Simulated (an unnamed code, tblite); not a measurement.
Forces on Fe(mmp)2 (C10H22FeO4) at its r2SCAN-D4/def2-SVP geometry. The state is a quintet with charge 0.

The xTB rows come from tblite. Single mean-field runs in def2-TZVP are fitted with def2-universal-jkfit.

GFN2-xTB (tblite), largest force 2.66 eV/Å:

```xyz
37
positions Å, forces eV/Å
Fe   -0.247   -0.444    0.015   -0.679   -1.223    0.042
O     0.218   -0.699   -1.762    0.074    0.047   -2.661
C    -0.569   -0.114   -2.758    0.415   -0.430    0.387
C    -1.729   -1.053   -3.120   -0.441   -0.337   -0.183
C     0.292    0.182   -3.987    0.388    0.066   -0.667
C    -1.128    1.217   -2.209   -0.372    0.615    0.280
O    -1.628    0.939   -0.899   -0.871    1.007   -0.607
C    -2.101    2.056   -0.165    0.071    0.192   -0.134
H    -1.319   -2.036   -3.400   -0.153    0.397    0.101
H    -2.386   -1.193   -2.247    0.323    0.080   -0.253
H    -2.335   -0.668   -3.957    0.333   -0.091    0.322
H     0.674   -0.764   -4.399   -0.147    0.376    0.172
H     1.157    0.798   -3.695   -0.349   -0.238   -0.125
H    -0.272    0.706   -4.777    0.192   -0.202    0.380
H    -1.940    1.631   -2.837    0.202   -0.156    0.079
H    -0.315    1.967   -2.131   -0.177   -0.169   -0.077
H    -2.279    1.700    0.859    0.042    0.059   -0.371
H    -3.033    2.447   -0.611    0.193   -0.064    0.126
H    -1.343    2.861   -0.143   -0.235   -0.179   -0.002
O    -0.657   -0.091    1.789    0.077    0.226    2.651
C     0.284   -0.399    2.775   -0.595    0.105   -0.376
C     0.111   -1.859    3.219   -0.047   -0.542    0.213
C     0.115    0.552    3.962   -0.131    0.399    0.651
C     1.693   -0.200    2.175    0.710   -0.006   -0.301
O     1.684   -0.839    0.896    1.332   -0.176    0.579
C     2.861   -0.689    0.119    0.130    0.168    0.122
H    -0.930   -2.015    3.537    0.414    0.074   -0.117
H     0.316   -2.536    2.374   -0.096    0.329    0.239
H     0.783   -2.126    4.053   -0.263    0.218   -0.327
H    -0.878    0.398    4.412    0.391    0.065   -0.187
H     0.171    1.595    3.614   -0.014   -0.415    0.148
H     0.881    0.391    4.740   -0.284    0.037   -0.374
H     2.492   -0.638    2.804   -0.242    0.085   -0.077
H     1.896    0.881    2.034   -0.048   -0.236    0.091
H     2.623   -1.081   -0.880    0.039    0.087    0.366
H     3.698   -1.250    0.570   -0.160    0.124   -0.128
H     3.141    0.377    0.033   -0.027   -0.293    0.018
```

PBE-D4/def2-TZVP (unnamed code), largest force 0.37 eV/Å:

```
Fe -0.057 -0.103 0.004
O 0.180 -0.207 0.189
C -0.215 0.199 -0.214
C -0.098 -0.109 -0.009
C 0.097 0.009 -0.075
C 0.069 0.228 -0.251
O -0.122 -0.208 0.030
C -0.083 0.328 0.142
H -0.038 0.053 -0.003
H 0.032 -0.015 -0.066
H 0.052 -0.011 0.041
H -0.029 0.050 0.003
H -0.049 -0.012 -0.034
H 0.029 -0.033 0.050
H 0.042 -0.047 0.025
H -0.046 -0.051 -0.008
H -0.016 0.051 -0.056
H 0.031 -0.021 0.015
H -0.037 -0.034 0.000
O -0.277 0.033 -0.183
C 0.289 -0.066 0.210
C -0.041 -0.140 0.018
C -0.042 0.091 0.072
C 0.164 0.192 0.237
O -0.113 -0.215 -0.016
C 0.318 0.095 -0.157
H 0.065 -0.004 0.001
H -0.028 0.023 0.066
H -0.038 0.036 -0.042
H 0.058 0.001 -0.005
H 0.017 -0.046 0.036
H -0.045 0.005 -0.049
H -0.063 0.009 -0.023
H -0.018 -0.065 0.012
H 0.053 0.016 0.054
H -0.035 0.015 -0.015
H -0.009 -0.049 0.003
```

PBE0-D4/def2-TZVP (unnamed code), largest force 0.40 eV/Å:

```
Fe -0.042 -0.076 0.003
O -0.098 0.042 -0.382
C -0.020 0.046 0.072
C -0.042 -0.053 -0.002
C 0.060 -0.009 -0.029
C -0.017 0.112 -0.043
O -0.057 0.297 -0.156
C -0.013 0.122 0.028
H -0.115 0.275 0.062
H 0.164 0.023 -0.254
H 0.178 -0.093 0.227
H -0.116 0.256 0.104
H -0.242 -0.150 -0.089
H 0.143 -0.142 0.219
H 0.238 -0.153 0.192
H -0.246 -0.239 -0.015
H 0.028 0.138 -0.294
H 0.266 -0.129 0.115
H -0.214 -0.243 -0.020
O 0.098 -0.041 0.381
C 0.047 0.004 -0.073
C -0.023 -0.064 0.006
C -0.039 0.048 0.028
C 0.105 0.047 0.038
O 0.287 0.116 0.142
C 0.110 0.052 -0.034
H 0.292 0.044 -0.072
H -0.060 0.165 0.247
H -0.179 0.090 -0.227
H 0.276 0.031 -0.113
H 0.003 -0.280 0.104
H -0.203 0.035 -0.216
H -0.261 0.111 -0.191
H -0.072 -0.334 0.034
H 0.111 0.111 0.286
H -0.254 0.152 -0.115
H -0.093 -0.308 0.039
```

Wall-clock times with 37 atoms in the input: PBE-D4/def2-TZVP single point in the unnamed code, 9 s on one NVIDIA H100 GPU, with 2 threads; PBE0-D4/def2-TZVP single point in the unnamed code, 13 s on one NVIDIA H100 GPU, with 2 threads. They ran on 2 threads of AMD EPYC 7R13, plus one NVIDIA H100 GPU. The times give a sense of scale, and aren't a controlled comparison. The hosts and some GPUs were shared, so the times are rough. The unnamed code was a development build.
